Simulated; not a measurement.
Calculated with an electronic-structure code (gas phase, PBE0-D4/def2-TZVP geometries, no zero-point term in ΔE). CCSD(T)/CBS adds triple-zeta CCSD(T) − MP2 to the extrapolated MP2 energy (def2 sets, frozen cores). This one scheme is used for every species. For Br, Ga outer-core shells are correlated without core-valence functions, which leaves a few kJ/mol of doubt a bond. Scalar relativity is left out up to krypton. One conformer a species, not always the lowest.

Consider the formal exchange of groups at a Ga–F bond: `[OH][Ga]([F])[Br]` + `O=CO[SiH3]` → `[OH][Ga]([Br])[O][SiH3]` + `O=CF`.

`[OH][Ga]([F])[Br]`:

Z-matrix (Å, degrees):
```
Ga
O 1 1.762
Br 1 2.258 2 124.6
F 1 1.734 2 116.6 3 180.0
H 2 0.961 1 113.2 3 -0.0
```

`O=CO[SiH3]`:

Z-matrix (Å, degrees):
```
Si
O 1 1.698
H 1 1.479 2 102.8
H 1 1.479 2 110.2 3 -118.2
H 1 1.479 2 110.2 3 118.2
C 2 1.330 1 117.6 3 180.0
O 6 1.198 2 124.3 1 0.0
H 6 1.099 2 111.4 1 -180.0
```

`[OH][Ga]([Br])[O][SiH3]`:

Cartesian coordinates in Å:
```
O 1.304 -2.431 -1.085
Ga 0.293 -0.984 -1.030
Br -0.886 -0.356 -2.848
O 0.230 -0.052 0.468
Si -0.508 1.293 1.045
H 1.755 -2.593 -0.251
H 0.405 1.947 2.017
H -0.820 2.248 -0.052
H -1.773 0.927 1.735
```

`O=CF`:

Cartesian coordinates in Å:
```
O -0.930 -0.073 0.804
C -0.034 -0.063 0.045
F 0.369 1.043 -0.587
H 0.595 -0.907 -0.263
```

```json
{"species": "`[OH][Ga]([F])[Br]`", "CCSD(T)/def2-TZVPP energy (Eh)": "-4671.78608"}
{"species": "`O=CO[SiH3]`", "CCSD(T)/def2-TZVPP energy (Eh)": "-479.79308"}
{"species": "`[OH][Ga]([Br])[O][SiH3]`", "CCSD(T)/def2-TZVPP energy (Eh)": "-4938.06371"}
{"species": "`O=CF`", "CCSD(T)/def2-TZVPP energy (Eh)": "-213.50543"}
```

(1) Work out ΔE.

Largest T1 diagnostic among the species: 0.016.

Answers

(1) ΔE = (-4938.06371) + (-213.50543) − (-4671.78608) − (-479.79308) = 0.01002 Eh = +0.27 eV. CCSD(T)/CBS gives +0.28 eV.

At CCSD(T), def2-SVP lies +0.05 eV from the extrapolated value and def2-TZVPP −0.01 eV. The D4 term adds −0.04 eV with B3LYP and −0.03 eV with PBE0; it sums over pairs of atoms, weighted by their polarisabilities, and B3LYP, whose exchange is more repulsive, gets the larger term.

B3LYP here is the variant with VWN-RPA as its local correlation; programs differ in this.

Wall-clock times of runs on species here (4 to 9 atoms): CCSD(T)/def2-SVP single point (4 runs), 0.3 to 14 s each on 2 to 4 threads, plus one NVIDIA H100 GPU for one of the runs; PBE0-D4/def2-TZVPP single point (4 runs), 0.4 to 8.5 s each on 2 to 4 threads; CCSD(T)/def2-TZVPP single point (4 runs), 1.4 s to 1.9 min each on 2 to 4 threads, plus one NVIDIA H100 GPU for one of the runs; PBE0-D4/def2-TZVP vibrational analysis (4 runs), 5.5 s to 2.9 min each on 2 to 4 threads, plus one NVIDIA H100 GPU for one of the runs. They ran on various AMD EPYC and Arm Neoverse processors (where recorded). Some hosts and some GPUs were shared, so the times are rough. The program was a development build.
